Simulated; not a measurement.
The gradient vanishes at this geometry of BiH3.

```xyz
4

Bi     0.0000     0.0000     0.0000
H      1.7047     0.0000     0.0000
H     -0.8524     1.4764     0.0000
H     -0.8524    -1.4764     0.0000
```
Charge 0, spin multiplicity 1.

Task: Is this stationary point a minimum or a saddle point for r2SCAN/def2-TZVP with def2 ECPs, restricted? Give the evidence from the Hessian.

Result: First-order saddle, 1492i cm⁻¹. Vibrational wavenumbers (cm⁻¹): 1492i, 607, 607, 1998, 2083, 2083. The lowest imaginary mode moves mainly H2, H3, H4. Stepping along it and relaxing lowers the energy by 255.0 kJ/mol: the bonds are kept, in a shape that is pyramidal, angles summing to 270° (that point against this one: Bi–H 1.79 against 1.70 Å; sorted bond angles differing by up to 30°), and the point group is then C3v (minimum). Spin–orbit coupling is left out, which matters for heavy atoms.
